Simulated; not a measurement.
Stepwise reaction of `O[Si@H](F)C[Si@H](O)F` with hydrogen, as a gas-phase model of exchange steps in deposition or etching. ΔE in kJ/mol.

Gas-phase electronic energies from the program, PBE0-D4/def2-TZVP geometries. CCSD(T)/CBS adds triple-zeta CCSD(T) − MP2 to the extrapolated MP2 energy (def2 sets, frozen cores). This one scheme is used for every species. DFT in def2-TZVPP. B3LYP here is the variant with VWN-RPA as its local correlation; programs differ in this. Each species was taken in one conformer, which may not be the lowest.

```csv
step,reaction,PBE-D4,B3LYP-D4,ωB97M-V,CCSD(T)/CBS
1,`O[Si@H](F)C[Si@H](O)F` + H₂ → `O[SiH2]C[SiH](O)F` + H–F,134.2,142.4,143.5,139.0
2,`O[SiH2]C[SiH](O)F` + H₂ → `O[SiH2]C[SiH2]O` + H–F,137.9,146.4,147.2,142.8
```

By hand: ΔE of the 2 steps together at CCSD(T)/CBS.

(139.0) + (142.8) = 281.8 kJ/mol, or 140.9 kJ/mol a step.

In ΔE the steps differ by no more than 3.8 kJ/mol. All are uphill at CCSD(T)/CBS. PBE-D4 differs from CCSD(T)/CBS by -4.9 to -4.8 kJ/mol a step. Isolated molecules leave out the surface, adducts and barriers. Largest T1 diagnostic: 0.012.

Wall-clock times of runs on species here: PBE0-D4/def2-TZVP relaxation (5 runs), 0.15 to 42 s each. They ran on 2 threads of AMD EPYC 7R13 (where recorded), plus one NVIDIA H100 GPU for 3 of the runs. Some shared hosts and GPUs; development build.
